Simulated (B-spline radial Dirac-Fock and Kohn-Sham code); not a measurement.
**Binding energies of Md⁸²⁺ at several levels of theory**

System: the Md⁸²⁺ ion, [Ar] 3d1.

The density-functional columns are spherical, spin-unpolarised Dirac-Kohn-Sham results without Breit or QED terms: −ε is minus the orbital energy of the initial state and ΔSCF the difference of two total energies. The reference in the last column comes from Dirac-Fock (average of configuration) total-energy differences with a finite nucleus, the Breit interaction including its frequency dependence, and self-energy and vacuum-polarisation corrections. All numbers are from a radial B-spline solver, in eV; a selection of levels is shown. The Kohn-Sham columns are given as differences from the reference. For the 1s level of heavy atoms much of the gap between ΔSCF and the reference is the Breit and QED part, -1029.7 eV here; for other levels the error of the functional can be larger.

```
level  LDA −ε − DF  LDA ΔSCF − DF  Dirac-Fock
    K        +69.1        +1042.6    153137.5
   L1       -210.5          +26.0     35775.1
   L2       -115.9         +183.4     34885.5
   L3       -176.1          +54.0     28710.7
   M1       -108.6          -12.5     13957.4
   M2        -54.4          +49.6     13593.1
   M3        -72.3          +17.6     11946.7
 M4,5        -94.5           +9.1     11363.8
```

Values without a named source are computed, but for edge energies of neutral atoms, which are taken from tables.
